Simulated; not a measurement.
Exchange energies: the exact (Fock) value of the Kohn-Sham orbitals and density-functional approximations, as 100 (|E| - |E exact|)/|E exact|, negative where the magnitude is too small. Species: Ar3+ [Ne] 3s2 3p3; Lu2+ [Xe] 4f14 6s1; Cm+ [Rn] 5f7 7s2; Ra [Rn] 7s2. Calculated with a radial shooting solver on a logarithmic mesh with Libxc functionals: non-relativistic Kohn-Sham, exchange-only B88, spin-polarised, spherical densities, point nucleus. Every spin shell is full or empty, so the densities are truly spherical. Functionals are evaluated on that one density, not self-consistently.

functional,Ar3+,Lu2+,Cm+,Ra
exact (hartree),-29.0136,-282.089,-462.150,-401.264
LDA,-7.79,-3.81,-3.50,-3.69
PBE,-0.56,-0.12,-0.33,-0.37
revPBE,-0.15,-0.03,-0.26,-0.30
AM05,-6.83,-3.59,-3.34,-3.51
B86b,+0.06,+0.24,-0.01,-0.04
EV93,+1.10,-0.24,-0.55,-0.58
revTPSS,-0.51,-0.70,-0.89,-0.93
Tao-Mo,-0.20,-0.62,-0.83,-0.87
MVS,-0.24,+0.21,+0.03,+0.02

Timing: 4 timed runs behind this needed 0.18 to 0.49 s of wall time each, on one thread (processor not recorded).
